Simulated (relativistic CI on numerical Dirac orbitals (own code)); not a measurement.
**One change at a time: Md XLVI**

Base calculation: Dirac-Coulomb-Breit CI, orbitals from a KLI potential per configuration, model QED (radiative potential, 1s self-energy scaled to tabulated hydrogen-like ionisation energies), unscaled Slater integrals.

CI space (outside the closed core [Ar] 3d10): 4s2 4p6 4d10 4f10, 4s2 4p6 4d9 4f11, 4s2 4p6 4d10 4f9 5s, 4s2 4p6 4d8 4f12, 4s2 4p6 4d10 4f8 5s2, 4s2 4p5 4d10 4f11, 4s2 4p4 4d10 4f12, 4s 4p6 4d10 4f11, 4s2 4p5 4d9 4f12, 4p6 4d10 4f12, 4s 4p6 4d9 4f12. Levels of other configurations are missing.

Variants: (1) Breit term removed; (2) one mean potential for all configurations. Shifts of the energy above 4s2 4p6 4d10 4f10 5I_8, in cm⁻¹, for the lowest level and the first level of each name with at least 55 % of one term (blank where a level changes its place among those of its configuration and J or its character, or is not in the variant):

```tsv
Level	Base	Δ(1)	Δ(2)
4s2 4p6 4d10 4f10 5I_8	0	0	0
4s2 4p6 4d10 4f10 5I_7	160491	+3487	-325
4s2 4p6 4d10 4f10 3L_9	229647	+8279	-205
4s2 4p6 4d10 4f10 3M_10	257470	+10897	-180
4s2 4p6 4d10 4f10 3F_2	326713	-755	-59
4s2 4p6 4d10 4f10 5I_6	346921	+6929	-568
4s2 4p6 4d10 4f10 5F_2	389742	+3542	-497
4s2 4p6 4d10 4f10 3M_9	416817	+14099	-497
```

At this charge energies of transitions that change n are usually good to better than 1 %, and those within a shell (Δn = 0) to a few per cent.

Ionisation energy from the two ground configurations alone: base 2304.78 eV. The NIST ASD value (theoretical) is 2200 eV. The gap of more than 2 % comes from missing correlation, or from a tabulated value that is itself an estimate.

LS names give the leading component of a level, which can be under half, so a name can repeat, a term be missing and a line seem to break the LS rules.

Time and hardware: 3 timed runs behind this needed 1.3 to 1.8 s of wall time each, on one thread (processor not recorded).
